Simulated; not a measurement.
Input:

```yaml
crystal:
  periodic: [false, false, false]
  atoms:
    - { symbol: Ga, position_ang: [0.0, 0.0, 0.0] }
    - { symbol: "N", position_ang: [0.0, 0.0, 2.28] }
    - { symbol: H, position_ang: [-0.877, -0.2713, 2.81] }
    - { symbol: H, position_ang: [0.877, 0.2713, 2.81] }
    - { symbol: "N", position_ang: [1.6714, 0.0, -0.965] }
    - { symbol: H, position_ang: [2.138, -0.9179, -1.2168] }
    - { symbol: H, position_ang: [2.1227, 0.9179, -1.2432] }
    - { symbol: "N", position_ang: [-1.6714, 0.0, -0.965] }
    - { symbol: H, position_ang: [-2.3403, -0.8164, -0.8664] }
    - { symbol: H, position_ang: [-1.9204, 0.8164, -1.5936] }
    - { symbol: F, position_ang: [-0.5819, 1.8066, 0.6306] }
    - { symbol: H, position_ang: [-0.3927, 1.2191, 1.7609] }
basis:
  gaussian: { orbitals: def2-SVP }
hamiltonian:
  xc: hf
relax:
  f_tol: 0.15
  max_steps: 25
  restrain:
    - { distance: [0, 10], at: 2.9, k: 30.0 }
    - { distance: [11, 1], at: 2.26, k: 30.0 }
    - { distance: [0, 1], at: 1.93, k: 30.0 }
    - { distance: [11, 10], at: 0.92, k: 30.0 }
```

Command:

```bash
$ dft run input.yaml --threads 2 --pin off --max-ram 3072MiB --backend cpu --events-out ev --progress --plain --runs-dir out
```

Hardware: 2 threads of Arm Neoverse V1, with other jobs on the host.

**Question.** Roughly how long does this run take, and how much memory?

**Answer.** 44 s, with a peak of 0.3 GiB, for 17 ionic steps.
